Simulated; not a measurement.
Results of a calculation; reference values are marked as such.
All-electron atom: Ds in [Rn] 5f14 6d9 7s1 (a chosen configuration; the ground configuration is not known).

Level of theory: scalar-relativistic Kohn-Sham, SCAN, spin-polarised, spherical densities, finite nucleus; open shells are filled with parallel spins first (spin-orbit coupling, left out, can overturn this in heavy ions); meta-GGA in the generalised Kohn-Sham scheme; Fermi nuclear charge, rms radius 6.05 fm (estimated from 0.836 A^(1/3) + 0.57 fm) (a radial shooting solver on a logarithmic mesh with Libxc functionals).

Energy parts (Ry):
part                        energy
total                  -89362.0283
kinetic                116440.9718
electron-nucleus      -236533.5045
Hartree                 32051.0987
exchange-correlation    -1320.5943

Orbitals (lengths in bohr, moments of r in powers of bohr):
orbital  occ.  eigenvalue (Ry)      <r>      <r^2>
1s up       1        -13457.17  0.01015  0.0001500
1s down     1        -13457.17  0.01015  0.0001500
2s up       1        -2717.953  0.04260   0.002184
2s down     1        -2717.951  0.04260   0.002184
2p up       3        -2068.419  0.04255   0.002232
2p down     3        -2068.417  0.04255   0.002232
3s up       1        -725.6566   0.1110    0.01417
3s down     1        -725.6556   0.1110    0.01417
3p up       3        -551.4955   0.1201    0.01679
3p down     3        -551.4944   0.1201    0.01679
3d up       5        -441.2286   0.1108    0.01432
3d down     5        -441.2266   0.1108    0.01432
4s up       1        -205.3529   0.2370    0.06342
4s down     1        -205.3500   0.2370    0.06342
4p up       3        -148.8745   0.2644    0.07937
4p down     3        -148.8722   0.2644    0.07937
4d up       5        -106.7070   0.2732    0.08575
4d down     5        -106.7039   0.2732    0.08575
4f up       7        -67.04931   0.2602    0.07810
4f down     7        -67.04590   0.2602    0.07810
5s up       1        -51.89307   0.4708     0.2477
5s down     1        -51.88872   0.4708     0.2477
5p up       3        -33.30841   0.5414     0.3286
5p down     3        -33.30600   0.5414     0.3286
5d up       5        -18.07063   0.6124     0.4246
5d down     5        -18.06656   0.6123     0.4244
6s up       1         -8.62052   0.9792      1.069
6s down     1         -8.59639   0.9787      1.068
5f up       7         -4.12076   0.7516     0.6606
5f down     7         -4.10899   0.7506     0.6586
6p up       3         -3.88223    1.235      1.709
6p down     3         -3.84946    1.235      1.713
7s up       1         -0.62623    2.659      8.019
6d up       5         -0.45482    1.943      4.480
6d down     4         -0.40270    1.923      4.394

The highest occupied level is 6d down at -5.479 eV. Summed over all electrons, <r^2> = 79.19 bohr^2, which gives a Langevin (diamagnetic) susceptibility term of -62.7 x 10^-6 cm^3/mol. The electron density at the nucleus is 3.361e+07 e/bohr^3 (large components only). Spin moment in Bohr magnetons: 2. The spin density at the nucleus is 1194 e/bohr^3 (1s 3, 2s 1, 3s 3, 4s 5, 5s 7, 6s -29, 7s 1202). The density falls to 0.001 e/bohr^3 at r = 4.42 bohr.

Empty levels of this run are not shown, since the potential may be unsettled where no density lies.

The run behind this took 0.44 s (wall time) on one thread (processor not recorded).
